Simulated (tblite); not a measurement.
Record of a relaxation.

Species: C6H5BrN2.
Bonds: C1–C2, C2–C3 (triple), C3–C4, C4–C5 (aromatic), C5–N6 (aromatic), N6–N7 (aromatic), N7–C8 (aromatic), C8–Br9, C4–C8 (aromatic). Hydrogens: H10, H11, H12 on C1; H13 on C5; H14 on N6.

Computed with GFN2-xTB (tblite), gas phase: L-BFGS steps from a force-field or distance-geometry start until the largest atomic force falls under 0.01 eV/Å. 11 of its 41 geometries are shown.

Step 0: E = -687.0102 eV, largest atomic force 2.626 eV/Å
```
atom  x, y, z in Å  |  force x, y, z in eV/Å
C1      3.247    0.306    0.017   -0.783   0.068   0.020
C2      1.778    0.165   -0.009    2.619   0.186   0.037
C3      0.598    0.032   -0.012   -2.386  -0.356  -0.195
C4     -0.827   -0.107   -0.045    1.240   0.481   0.543
C5     -1.720    0.654    0.679   -1.243  -0.062  -0.100
N6     -2.963    0.173    0.358    0.474  -0.007  -0.009
N7     -2.934   -0.855   -0.505    1.497   0.554   0.401
C8     -1.625   -1.025   -0.736   -0.867  -0.568  -0.523
Br9    -0.973   -2.365   -1.896   -0.197   0.199   0.174
H10     3.518    1.332    0.280   -0.104  -0.115  -0.043
H11     3.661    0.073   -0.964   -0.098  -0.012   0.035
H12     3.686   -0.367    0.755   -0.141  -0.004  -0.047
H13    -1.593    1.486    1.362    0.001  -0.390  -0.323
H14    -3.855    0.497    0.694   -0.011   0.026   0.029
```

Step 4: E = -687.1074 eV, largest atomic force 0.277 eV/Å
```
atom  x, y, z in Å  |  force x, y, z in eV/Å
C1      3.233    0.307    0.017   -0.056   0.002  -0.007
C2      1.791    0.162   -0.007    0.037  -0.043   0.014
C3      0.593    0.029   -0.018   -0.068   0.000  -0.036
C4     -0.814   -0.099   -0.030    0.205   0.066   0.110
C5     -1.737    0.654    0.674   -0.060   0.001  -0.030
N6     -2.959    0.174    0.359    0.078  -0.040  -0.032
N7     -2.905   -0.845   -0.497    0.276  -0.005  -0.017
C8     -1.619   -1.026   -0.741    0.016   0.060   0.030
Br9    -0.983   -2.360   -1.891   -0.113   0.041   0.033
H10     3.512    1.329    0.279   -0.096  -0.015  -0.013
H11     3.655    0.073   -0.962   -0.083  -0.010   0.002
H12     3.678   -0.367    0.752   -0.113  -0.013  -0.017
H13    -1.594    1.472    1.351   -0.010  -0.024  -0.024
H14    -3.853    0.496    0.693   -0.012  -0.020  -0.013
```

Step 8: E = -687.1172 eV, largest atomic force 0.073 eV/Å
```
atom  x, y, z in Å  |  force x, y, z in eV/Å
C1      3.227    0.305    0.015    0.013  -0.013  -0.004
C2      1.793    0.155   -0.006   -0.019   0.002  -0.010
C3      0.597    0.034   -0.019   -0.013   0.034   0.042
C4     -0.802   -0.091   -0.018    0.007   0.003  -0.022
C5     -1.735    0.658    0.675   -0.003   0.024   0.037
N6     -2.951    0.169    0.355   -0.016   0.037   0.027
N7     -2.882   -0.848   -0.500    0.019   0.041   0.036
C8     -1.598   -1.018   -0.736   -0.015  -0.012   0.003
Br9    -0.999   -2.356   -1.890    0.034  -0.045  -0.047
H10     3.494    1.329    0.277   -0.018  -0.004  -0.005
H11     3.642    0.070   -0.965   -0.001  -0.007  -0.014
H12     3.660   -0.372    0.751    0.008  -0.011   0.004
H13    -1.597    1.476    1.352   -0.025  -0.005  -0.010
H14    -3.849    0.488    0.686    0.029  -0.043  -0.039
```

Step 12: E = -687.1180 eV, largest atomic force 0.026 eV/Å
```
atom  x, y, z in Å  |  force x, y, z in eV/Å
C1      3.227    0.303    0.014   -0.001  -0.005  -0.004
C2      1.793    0.155   -0.007    0.003  -0.004  -0.004
C3      0.596    0.039   -0.014    0.002   0.013   0.014
C4     -0.802   -0.089   -0.018    0.000   0.002   0.007
C5     -1.734    0.660    0.677   -0.007   0.005  -0.002
N6     -2.949    0.171    0.356   -0.012  -0.015  -0.007
N7     -2.880   -0.846   -0.498   -0.001  -0.016  -0.009
C8     -1.596   -1.019   -0.735    0.008   0.003  -0.002
Br9    -0.998   -2.360   -1.893    0.007   0.022   0.013
H10     3.490    1.328    0.276    0.004  -0.010  -0.005
H11     3.640    0.069   -0.967    0.003  -0.006   0.002
H12     3.659   -0.373    0.751    0.009   0.000  -0.010
H13    -1.600    1.478    1.353   -0.002   0.010   0.005
H14    -3.849    0.483    0.682   -0.014   0.001   0.002
```

Step 16: E = -687.1185 eV, largest atomic force 0.031 eV/Å
```
atom  x, y, z in Å  |  force x, y, z in eV/Å
C1      3.227    0.299    0.011    0.025   0.002  -0.005
C2      1.793    0.152   -0.009   -0.003  -0.008   0.015
C3      0.595    0.048   -0.004    0.002  -0.015  -0.018
C4     -0.802   -0.085   -0.014   -0.012   0.024   0.009
C5     -1.738    0.662    0.678   -0.028   0.000   0.014
N6     -2.951    0.168    0.355   -0.007   0.000  -0.002
N7     -2.876   -0.849   -0.498   -0.004   0.013   0.002
C8     -1.591   -1.016   -0.734   -0.011   0.007   0.022
Br9    -0.991   -2.354   -1.892    0.024   0.003  -0.001
H10     3.490    1.324    0.273    0.013   0.021   0.000
H11     3.641    0.065   -0.968    0.000  -0.009  -0.028
H12     3.662   -0.376    0.747   -0.006  -0.019   0.011
H13    -1.604    1.482    1.354   -0.019  -0.007  -0.007
H14    -3.854    0.479    0.679    0.025  -0.014  -0.011
```

Step 20: E = -687.1193 eV, largest atomic force 0.048 eV/Å
```
atom  x, y, z in Å  |  force x, y, z in eV/Å
C1      3.230    0.294    0.006   -0.026  -0.005   0.001
C2      1.794    0.148   -0.008    0.008   0.016   0.010
C3      0.594    0.058    0.006    0.006  -0.010  -0.020
C4     -0.804   -0.075   -0.006    0.019  -0.026  -0.009
C5     -1.748    0.665    0.681    0.038   0.001  -0.002
N6     -2.956    0.165    0.354    0.009   0.012   0.002
N7     -2.872   -0.851   -0.500    0.007  -0.004  -0.001
C8     -1.585   -1.012   -0.728    0.014  -0.008  -0.018
Br9    -0.974   -2.343   -1.889    0.023   0.011   0.013
H10     3.493    1.320    0.268    0.010  -0.031  -0.015
H11     3.641    0.058   -0.976   -0.022   0.005   0.019
H12     3.666   -0.383    0.743   -0.011   0.010  -0.017
H13    -1.618    1.487    1.354   -0.036   0.021   0.024
H14    -3.861    0.470    0.673   -0.037   0.007   0.011
```

Step 24: E = -687.1205 eV, largest atomic force 0.052 eV/Å
```
atom  x, y, z in Å  |  force x, y, z in eV/Å
C1      3.231    0.283   -0.002   -0.007  -0.001   0.006
C2      1.795    0.144   -0.003   -0.020   0.031  -0.011
C3      0.595    0.071    0.016   -0.018   0.002   0.010
C4     -0.804   -0.062    0.007   -0.013   0.003   0.010
C5     -1.759    0.672    0.688   -0.013   0.009  -0.006
N6     -2.962    0.162    0.351    0.012  -0.012  -0.007
N7     -2.864   -0.854   -0.501   -0.001  -0.004  -0.005
C8     -1.574   -1.005   -0.721   -0.006   0.010  -0.009
Br9    -0.938   -2.323   -1.882    0.014  -0.006   0.008
H10     3.502    1.307    0.255    0.011   0.000   0.003
H11     3.635    0.045   -0.986   -0.027  -0.013  -0.003
H12     3.669   -0.394    0.732    0.007  -0.008   0.001
H13    -1.652    1.499    1.359    0.010  -0.012   0.005
H14    -3.875    0.455    0.664    0.052   0.001  -0.003
```

Step 28: E = -687.1212 eV, largest atomic force 0.040 eV/Å
```
atom  x, y, z in Å  |  force x, y, z in eV/Å
C1      3.229    0.277   -0.005    0.003   0.008  -0.006
C2      1.792    0.150   -0.002    0.012   0.009   0.017
C3      0.592    0.079    0.024    0.013   0.015   0.014
C4     -0.806   -0.055    0.014    0.010   0.009  -0.024
C5     -1.766    0.676    0.690    0.006  -0.018   0.001
N6     -2.963    0.158    0.349   -0.013   0.005   0.001
N7     -2.858   -0.857   -0.503    0.005   0.004  -0.009
C8     -1.567   -1.000   -0.719    0.011  -0.010   0.003
Br9    -0.913   -2.313   -1.875    0.007  -0.009   0.003
H10     3.510    1.299    0.248    0.009   0.003   0.002
H11     3.624    0.035   -0.992   -0.016  -0.010  -0.009
H12     3.670   -0.402    0.725   -0.028  -0.004  -0.004
H13    -1.669    1.503    1.364    0.017  -0.016  -0.003
H14    -3.876    0.449    0.659   -0.036   0.014   0.012
```

Step 32: E = -687.1219 eV, largest atomic force 0.028 eV/Å
```
atom  x, y, z in Å  |  force x, y, z in eV/Å
C1      3.228    0.273   -0.010    0.000   0.000   0.000
C2      1.791    0.159    0.004   -0.001   0.003   0.014
C3      0.591    0.092    0.035   -0.003   0.015  -0.006
C4     -0.806   -0.045    0.018   -0.002  -0.015   0.015
C5     -1.773    0.678    0.692    0.001   0.005   0.001
N6     -2.967    0.154    0.346    0.001   0.002  -0.003
N7     -2.852   -0.859   -0.508   -0.007  -0.002   0.004
C8     -1.559   -0.995   -0.717   -0.010   0.007  -0.010
Br9    -0.887   -2.305   -1.867   -0.010  -0.001   0.007
H10     3.522    1.292    0.241    0.019  -0.007  -0.013
H11     3.608    0.022   -1.000    0.007   0.010   0.005
H12     3.665   -0.411    0.718   -0.009  -0.001  -0.002
H13    -1.681    1.502    1.369    0.013   0.003   0.008
H14    -3.881    0.444    0.656    0.002  -0.020  -0.019
```

Step 36: E = -687.1221 eV, largest atomic force 0.014 eV/Å
```
atom  x, y, z in Å  |  force x, y, z in eV/Å
C1      3.228    0.271   -0.012    0.000   0.000   0.002
C2      1.790    0.164    0.009   -0.004   0.009  -0.007
C3      0.590    0.100    0.039   -0.004  -0.007  -0.003
C4     -0.806   -0.043    0.021   -0.002   0.011  -0.002
C5     -1.775    0.678    0.694   -0.005  -0.001   0.006
N6     -2.968    0.153    0.344    0.000  -0.001   0.002
N7     -2.850   -0.860   -0.509    0.007   0.007  -0.005
C8     -1.557   -0.993   -0.717    0.008  -0.003   0.011
Br9    -0.879   -2.303   -1.863   -0.009  -0.006  -0.003
H10     3.530    1.288    0.236    0.009   0.003   0.001
H11     3.603    0.019   -1.003    0.001  -0.002  -0.001
H12     3.661   -0.415    0.715    0.009  -0.003   0.003
H13    -1.683    1.502    1.372   -0.002  -0.003   0.001
H14    -3.884    0.439    0.652   -0.008  -0.002  -0.004
```

Step 40: E = -687.1222 eV, largest atomic force 0.008 eV/Å
```
atom  x, y, z in Å  |  force x, y, z in eV/Å
C1      3.228    0.271   -0.012    0.004   0.002  -0.002
C2      1.790    0.167    0.009    0.007   0.004  -0.001
C3      0.589    0.101    0.039    0.006   0.002   0.003
C4     -0.807   -0.041    0.022    0.003  -0.004   0.002
C5     -1.776    0.679    0.695    0.001   0.000  -0.002
N6     -2.969    0.153    0.344   -0.002   0.000  -0.001
N7     -2.849   -0.859   -0.510   -0.003  -0.005   0.003
C8     -1.555   -0.993   -0.716   -0.004   0.003  -0.006
Br9    -0.878   -2.303   -1.862   -0.005  -0.001   0.001
H10     3.534    1.288    0.235    0.001  -0.002   0.003
H11     3.602    0.017   -1.004    0.000  -0.003   0.001
H12     3.661   -0.417    0.715   -0.002   0.003  -0.003
H13    -1.684    1.501    1.373   -0.007   0.000   0.004
H14    -3.886    0.436    0.649    0.001   0.001  -0.002
```

Question: Summarise the path.

Answer: The energy falls by 10.81 kJ/mol from step 0 to step 40; nine tenths of that is first reached at step 5. It rises by more than 0.2 meV at step 1. The largest force goes from 2.626 to 0.008 eV/Å. Among the bonds C1–C2 changes most, from 1.475 to 1.442 Å; the atoms move by 0.078 Å rms after alignment.

Question: Follow the three bonds and two angles with the largest change from start to end.

Answer: 
```json
{"step": "0", "E above end (kJ/mol)": "10.81", "largest force (eV/Å)": "2.626", "C1–C2 (Å)": "1.475", "C3–C4 (Å)": "1.432", "N7–C8 (Å)": "1.340", "C3–C4–C5 (°)": "125.4", "C3–C4–C8 (°)": "130.0"}
{"step": "2", "E above end (kJ/mol)": "2.79", "largest force (eV/Å)": "0.885", "C1–C2 (Å)": "1.454", "C3–C4 (Å)": "1.411", "N7–C8 (Å)": "1.311", "C3–C4–C5 (°)": "127.4", "C3–C4–C8 (°)": "129.6"}
{"step": "3", "E above end (kJ/mol)": "1.99", "largest force (eV/Å)": "0.410", "C1–C2 (Å)": "1.451", "C3–C4 (Å)": "1.416", "N7–C8 (Å)": "1.324", "C3–C4–C5 (°)": "127.3", "C3–C4–C8 (°)": "129.1"}
{"step": "5", "E above end (kJ/mol)": "0.88", "largest force (eV/Å)": "0.139", "C1–C2 (Å)": "1.446", "C3–C4 (Å)": "1.406", "N7–C8 (Å)": "1.317", "C3–C4–C5 (°)": "128.5", "C3–C4–C8 (°)": "128.5"}
{"step": "7", "E above end (kJ/mol)": "0.55", "largest force (eV/Å)": "0.098", "C1–C2 (Å)": "1.443", "C3–C4 (Å)": "1.404", "N7–C8 (Å)": "1.317", "C3–C4–C5 (°)": "128.7", "C3–C4–C8 (°)": "128.1"}
{"step": "9", "E above end (kJ/mol)": "0.44", "largest force (eV/Å)": "0.049", "C1–C2 (Å)": "1.443", "C3–C4 (Å)": "1.404", "N7–C8 (Å)": "1.317", "C3–C4–C5 (°)": "128.5", "C3–C4–C8 (°)": "128.1"}
{"step": "10", "E above end (kJ/mol)": "0.42", "largest force (eV/Å)": "0.038", "C1–C2 (Å)": "1.443", "C3–C4 (Å)": "1.404", "N7–C8 (Å)": "1.317", "C3–C4–C5 (°)": "128.4", "C3–C4–C8 (°)": "128.2"}
{"step": "12", "E above end (kJ/mol)": "0.40", "largest force (eV/Å)": "0.026", "C1–C2 (Å)": "1.442", "C3–C4 (Å)": "1.403", "N7–C8 (Å)": "1.317", "C3–C4–C5 (°)": "128.4", "C3–C4–C8 (°)": "128.2"}
{"step": "14", "E above end (kJ/mol)": "0.39", "largest force (eV/Å)": "0.029", "C1–C2 (Å)": "1.442", "C3–C4 (Å)": "1.403", "N7–C8 (Å)": "1.317", "C3–C4–C5 (°)": "128.3", "C3–C4–C8 (°)": "128.3"}
{"step": "16", "E above end (kJ/mol)": "0.36", "largest force (eV/Å)": "0.031", "C1–C2 (Å)": "1.442", "C3–C4 (Å)": "1.403", "N7–C8 (Å)": "1.317", "C3–C4–C5 (°)": "128.2", "C3–C4–C8 (°)": "128.3"}
{"step": "17", "E above end (kJ/mol)": "0.34", "largest force (eV/Å)": "0.034", "C1–C2 (Å)": "1.442", "C3–C4 (Å)": "1.404", "N7–C8 (Å)": "1.317", "C3–C4–C5 (°)": "128.3", "C3–C4–C8 (°)": "128.3"}
{"step": "19", "E above end (kJ/mol)": "0.31", "largest force (eV/Å)": "0.042", "C1–C2 (Å)": "1.443", "C3–C4 (Å)": "1.404", "N7–C8 (Å)": "1.317", "C3–C4–C5 (°)": "128.5", "C3–C4–C8 (°)": "128.1"}
{"step": "21", "E above end (kJ/mol)": "0.25", "largest force (eV/Å)": "0.054", "C1–C2 (Å)": "1.444", "C3–C4 (Å)": "1.405", "N7–C8 (Å)": "1.317", "C3–C4–C5 (°)": "128.9", "C3–C4–C8 (°)": "127.8"}
{"step": "23", "E above end (kJ/mol)": "0.18", "largest force (eV/Å)": "0.042", "C1–C2 (Å)": "1.443", "C3–C4 (Å)": "1.405", "N7–C8 (Å)": "1.317", "C3–C4–C5 (°)": "129.3", "C3–C4–C8 (°)": "127.5"}
{"step": "24", "E above end (kJ/mol)": "0.16", "largest force (eV/Å)": "0.052", "C1–C2 (Å)": "1.443", "C3–C4 (Å)": "1.405", "N7–C8 (Å)": "1.317", "C3–C4–C5 (°)": "129.3", "C3–C4–C8 (°)": "127.4"}
{"step": "26", "E above end (kJ/mol)": "0.13", "largest force (eV/Å)": "0.039", "C1–C2 (Å)": "1.442", "C3–C4 (Å)": "1.404", "N7–C8 (Å)": "1.317", "C3–C4–C5 (°)": "129.4", "C3–C4–C8 (°)": "127.2"}
{"step": "28", "E above end (kJ/mol)": "0.10", "largest force (eV/Å)": "0.040", "C1–C2 (Å)": "1.443", "C3–C4 (Å)": "1.404", "N7–C8 (Å)": "1.316", "C3–C4–C5 (°)": "129.6", "C3–C4–C8 (°)": "127.0"}
{"step": "30", "E above end (kJ/mol)": "0.06", "largest force (eV/Å)": "0.035", "C1–C2 (Å)": "1.443", "C3–C4 (Å)": "1.403", "N7–C8 (Å)": "1.316", "C3–C4–C5 (°)": "129.8", "C3–C4–C8 (°)": "126.8"}
{"step": "31", "E above end (kJ/mol)": "0.04", "largest force (eV/Å)": "0.027", "C1–C2 (Å)": "1.443", "C3–C4 (Å)": "1.403", "N7–C8 (Å)": "1.317", "C3–C4–C5 (°)": "129.8", "C3–C4–C8 (°)": "126.8"}
{"step": "33", "E above end (kJ/mol)": "0.03", "largest force (eV/Å)": "0.030", "C1–C2 (Å)": "1.442", "C3–C4 (Å)": "1.403", "N7–C8 (Å)": "1.317", "C3–C4–C5 (°)": "129.6", "C3–C4–C8 (°)": "127.0"}
{"step": "35", "E above end (kJ/mol)": "0.01", "largest force (eV/Å)": "0.018", "C1–C2 (Å)": "1.442", "C3–C4 (Å)": "1.404", "N7–C8 (Å)": "1.317", "C3–C4–C5 (°)": "129.6", "C3–C4–C8 (°)": "127.0"}
{"step": "37", "E above end (kJ/mol)": "0.00", "largest force (eV/Å)": "0.013", "C1–C2 (Å)": "1.442", "C3–C4 (Å)": "1.403", "N7–C8 (Å)": "1.317", "C3–C4–C5 (°)": "129.7", "C3–C4–C8 (°)": "126.9"}
{"step": "38", "E above end (kJ/mol)": "0.00", "largest force (eV/Å)": "0.013", "C1–C2 (Å)": "1.442", "C3–C4 (Å)": "1.403", "N7–C8 (Å)": "1.317", "C3–C4–C5 (°)": "129.7", "C3–C4–C8 (°)": "126.9"}
{"step": "40", "E above end (kJ/mol)": "0.00", "largest force (eV/Å)": "0.008", "C1–C2 (Å)": "1.442", "C3–C4 (Å)": "1.403", "N7–C8 (Å)": "1.317", "C3–C4–C5 (°)": "129.7", "C3–C4–C8 (°)": "126.8"}
```

What follows is the cost of the whole relaxation. On one thread of an Arm Neoverse V1, no GPU, on a shared host, this took 0.28 s of wall time.
